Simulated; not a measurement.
Two structures of C₂H₈AlFO, singlet, reached by relaxing down either side of one saddle point (PBE0-D4/def2-TZVP). Energies are electronic, without zero-point energy. Program: an electronic-structure code. Basis: def2-TZVPP and def2-QZVPP. Cores are frozen in the correlated methods. Extrapolation: Hartree–Fock as exp(−7.88 √X), correlation as X^−2.97. First:

```csv
atom,x (Å),y (Å),z (Å)
Al1,-0.3541,0.3116,-0.0536
C2,1.2223,0.2142,1.1358
C3,-0.2550,-0.1113,-1.9508
O4,-1.6888,1.2594,0.4385
H5,-0.2165,-1.7570,1.3090
F6,-0.9299,-1.6456,0.7213
H7,1.8198,1.1253,1.0189
H8,1.9037,-0.6122,0.8994
H9,0.9827,0.1582,2.2049
H10,0.3541,-0.9977,-2.1515
H11,0.1890,0.7155,-2.5152
H12,-1.2490,-0.2855,-2.3724
H13,-1.7784,1.6250,1.3156
```

Second:

```
13
angstrom
Al -1.1666 0.0170 -0.1522
C 1.4324 -0.2203 1.2522
C -0.2981 -0.1894 -1.8639
O -1.5415 1.5566 0.4455
H 0.7018 -1.0295 1.3372
F -1.7514 -1.2982 0.6702
H 0.9488 0.7553 1.1482
H 2.0860 -0.4002 0.4004
H 2.0178 -0.2035 2.1711
H 0.2828 -1.1131 -1.9134
H 0.3673 0.6515 -2.0732
H -1.0378 -0.2272 -2.6694
H -2.0414 1.7009 1.2471
```

**Question.** Which bonds change from the first to the second?

**Answer.** C₂H₇AlO ([CH3][Al]([CH3])[OH]) + HF → CH₄AlFO ([CH3][Al]([OH])[F]) + CH₄; bonds formed: C2–H5; dative contacts that become bonds: Al1–F6; bonds broken: Al1–C2, H5–F6.

**Question.** Give the saddle point's structure and its height above each. (To be estimated.)

**Answer.** By the calculation: 3.79 kcal/mol above the first and 47.22 kcal/mol above the second (CCSD(T) at an estimated basis limit (MP2 extrapolated from triple and quadruple zeta, plus CCSD(T) − MP2 in triple zeta)).
```xyz
13
angstrom
Al -0.4777 0.2165 -0.0704
C 1.1630 0.0354 1.1579
C -0.2632 -0.2192 -1.9466
O -1.5956 1.4281 0.3467
H -0.0420 -1.0940 1.2682
F -0.9478 -1.4333 0.9328
H 1.2123 0.9960 1.6794
H 2.0103 -0.0304 0.4681
H 1.3949 -0.7067 1.9393
H 0.2497 -1.1740 -2.0915
H 0.3213 0.5460 -2.4671
H -1.2309 -0.2792 -2.4517
H -1.7941 1.7146 1.2349
```

The T1 diagnostic stays at or below 0.012.

Labels in which every atom is bracketed show which atoms are joined, not bond orders.

For scale, one of the runs: CCSD(T)/def2-TZVPP, 278 basis functions, launched by `dft run in.yaml --threads 8 --pin off --events-out ev --progress --plain --max-ram 19148MiB`. Time: 2.4 min of wall clock on 8 CPU threads of an Intel Xeon; the host was shared. Peak host memory: 8 GiB.
